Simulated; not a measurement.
`[F][GeH2][C](F)(F)F` + silanol → `[F][GeH2][O][SiH3]` + trifluoromethane at 298.15 K and 1 bar (ligand exchange at a Ge–C bond).

Gas-phase electronic energies from the program, PBE0-D4/def2-TZVP geometries. CCSD(T)/CBS is the MP2 limit (def2-TZVPP, def2-QZVPP) plus CCSD(T) − MP2 in def2-TZVPP, frozen cores. This one scheme is used for every species. For Ge outer-core shells are correlated without core-valence functions, which leaves a few kJ/mol of doubt a bond. Scalar relativity is left out up to krypton. One conformer a species, not always the lowest.

```tsv
species	CCSD(T)/CBS energy (Eh)	H − E (kJ/mol)	S (J/(mol·K))
`[F][GeH2][C](F)(F)F`	-2514.55457	105.5	360.1
`O[SiH3]`	-366.69042	113.6	257.8
`[F][GeH2][O][SiH3]`	-2543.25592	146.5	360.2
`FC(F)F`	-338.02896	78.4	259.5
```

H − E and S are ideal-gas, rigid-rotor, harmonic terms from PBE0-D4/def2-TZVP, for one conformer and one mirror image of each species. 1 Eh = 2625.50 kJ/mol, R = 8.31446 J/(mol·K).

Task: By hand: ΔE, ΔH, ΔS and ΔG.

Result: ΔE = (-2543.25592) + (-338.02896) − (-2514.55457) − (-366.69042) = -0.03989 Eh = -104.7 kJ/mol. Δ(H − E) = 146.5 + 78.4 − 105.5 − 113.6 = 5.8, so ΔH = -98.9 kJ/mol. ΔS = 360.2 + 259.5 − 360.1 − 257.8 = 1.8 J/(mol·K). ΔG = -98.9 − 298.15 × (1.8)/1000 = -99.4 kJ/mol.

Task: By hand: the equilibrium constant, and the temperature at which ΔG would vanish if ΔH and ΔS stayed fixed.

Result: log₁₀ K = −ΔG/(RT ln 10) = 17.4. ΔH and −TΔS have one sign here, so there is no such temperature.

The number of gas molecules stays the same, so ΔS is small and ΔH decides. A doubt of 5 kJ/mol in ΔE shifts log₁₀ K by 0.9 here. Other conformers and mirror images would add mixing entropy, several J/(mol·K) or more a flexible species. Modes under 60 cm⁻¹, often nearly free rotors, make the harmonic entropy too high. These are equilibria of isolated gas molecules and say nothing of rates. Largest T1 diagnostic: 0.013 (customary marks: 0.02 for closed shells, 0.045 for open ones).

ΔS is within the doubt of such terms, so its sign, and with it that verdict, could turn.

Wall-clock times of runs on species here (5 to 9 atoms): PBE0-D4/def2-TZVPP single point (4 runs), 0.65 to 2.8 s each on 2 to 4 threads; MP2/def2-QZVPP single point (3 runs), 4.3 to 20 s each on 2 to 4 threads; PBE0-D4/def2-TZVP relaxation (4 runs), 3.8 to 87 s each on 2 to 4 threads; CCSD(T)/def2-QZVPP single point, 44 s on 4 threads; PBE0-D4/def2-TZVP vibrational analysis (4 runs), 11 s to 2.3 min each on 2 to 4 threads; CCSD(T)/def2-TZVPP single point (4 runs), 4.3 s to 4.4 min each on 2 to 4 threads. They ran on Arm Neoverse V1 or Arm Neoverse V2 (where recorded). Some hosts were shared, so the times are rough. The program was a development build.
